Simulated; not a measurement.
Reactions of C4H7NO (`CC(=N)C(C)=O`).

Calculated with an electronic-structure code (gas phase, PBE0-D4/def2-TZVP geometries, no zero-point term in ΔE). CCSD(T)/CBS adds triple-zeta CCSD(T) − MP2 to the extrapolated MP2 energy (def2 sets, frozen cores). This one scheme is used for every species, atoms too. DFT in def2-TZVPP. Open shells (•) are unrestricted, without spin–orbit coupling. Spin–orbit coupling would lower the free atoms: a little for C, O. def2 core potentials past Kr. Bonds to In, Se, Sn are less sure, by a few kJ/mol each and by 10 to 20 or more in all where they break to atoms, as the def2 sets lack core-valence functions. Scalar relativity is left out up to krypton. Each species was taken in one conformer, which may not be the lowest. Close contacts that the SMILES don't draw, and that count in the energies: Sn···O 2.65 Å in `CC(=O)[O][SnH3]`.

```json
{"reaction": "`CC(=N)C(C)=O` + NH₃ → `CC(=N)N` + `CC=O`", "r2SCAN-D4 (kJ/mol)": "5", "CCSD(T)/CBS(def2) (kJ/mol)": "16"}
{"reaction": "`CC(=N)C(C)=O` → `[CH2]` (triplet) + `CC(=N)C=O`", "r2SCAN-D4 (kJ/mol)": "455", "CCSD(T)/CBS(def2) (kJ/mol)": "474"}
{"reaction": "`CC(=N)C(C)=O` → `CC1=NCCO1`", "r2SCAN-D4 (kJ/mol)": "-9", "CCSD(T)/CBS(def2) (kJ/mol)": "-7"}
{"reaction": "`CC(=N)C(C)=O` → 4 C• + 7 H• + N• + O•", "r2SCAN-D4 (kJ/mol)": "5471", "CCSD(T)/CBS(def2) (kJ/mol)": "5446"}
{"reaction": "`CC(=N)C(C)=O` + `O[SiH2]O` → `CC(=N)O[SiH2]O` + `CC=O`", "r2SCAN-D4 (kJ/mol)": "-4", "CCSD(T)/CBS(def2) (kJ/mol)": "6"}
{"reaction": "`CC(=N)C(C)=O` → `CC1(O)C=NC1`", "r2SCAN-D4 (kJ/mol)": "133", "CCSD(T)/CBS(def2) (kJ/mol)": "117"}
{"reaction": "`CC(=N)C(C)=O` → `C#CCNCO`", "r2SCAN-D4 (kJ/mol)": "203", "CCSD(T)/CBS(def2) (kJ/mol)": "180"}
{"reaction": "`CC(=N)C(C)=O` + `[OH][SnH3]` → `CC(=O)[O][SnH3]` + `CC=N`", "r2SCAN-D4 (kJ/mol)": "-67", "CCSD(T)/CBS(def2) (kJ/mol)": "-58"}
{"reaction": "`CC(=N)C(C)=O` + `C[S][Sn][SH]` → `C[S][Sn][S]C` + `CC(=N)C=O`", "r2SCAN-D4 (kJ/mol)": "78", "CCSD(T)/CBS(def2) (kJ/mol)": "74"}
{"reaction": "`CC(=N)C(C)=O` + `[F][In]([F])[SeH]` → `C[Se][In]([F])[F]` + `CC(=N)C=O`", "r2SCAN-D4 (kJ/mol)": "50", "CCSD(T)/CBS(def2) (kJ/mol)": "45"}
```

Largest T1 diagnostic: 0.016, for `CC(=O)[O][SnH3]`.

Wall times of runs on species here (3 to 13 atoms): PBE0-D4/def2-TZVPP single point (18 runs), 0.46 to 8.5 s each on 2 to 4 threads, plus one NVIDIA H100 GPU for 2 of the runs; r2SCAN-D4/def2-TZVPP single point (18 runs), 0.91 to 8 s each on 2 to 4 threads, plus one NVIDIA H100 GPU for 2 of the runs; PBE0-D4/def2-TZVP relaxation (18 runs), 2.4 to 72 s each on 2 to 4 threads, plus one NVIDIA H100 GPU for 3 of the runs; PBE0-D4/def2-TZVP vibrational analysis (14 runs), 1.9 s to 3.7 min each on 2 to 4 threads, plus one NVIDIA H100 GPU for one of the runs. They ran on various AMD EPYC, Arm Neoverse and Intel Xeon processors (where recorded). Some hosts and some GPUs were shared with other jobs. The program was a development build.
